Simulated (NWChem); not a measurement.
System: Ga$_{2}$H$_{4}$Cl$_{2}$; SMILES of its parts [Cl][GaH2].[GaH2][Cl]

```xyz
8

Ga     0.0000    -1.6924     0.0000
Ga     0.0000     1.6924     0.0000
Cl     1.6971     0.0000     0.0000
H      0.0000    -2.3010     1.4419
H      0.0000    -2.3010    -1.4419
Cl    -1.6971     0.0000     0.0000
H      0.0000     2.3010     1.4419
H      0.0000     2.3010    -1.4419
```
Atoms are numbered in this order, from 1.

Program: NWChem. Structure relaxed at the PBE-D3(BJ)/def2-SVP level. Vzz is the largest principal value of the second derivative of the potential at the nucleus (NWChem prints the opposite sign); η is the asymmetry. Non-relativistic.

Task: What does the run give for B3LYP/cc-pVTZ? Quantities: Vzz Ga2 (a.u.); η Ga2; Vzz Cl6 (a.u.); η Cl6.

Result: 
```
Property        Result
--------------  ------
Vzz Ga2 (a.u.)  -2.608
η Ga2             0.39
Vzz Cl6 (a.u.)  -1.379
η Cl6             0.29
```
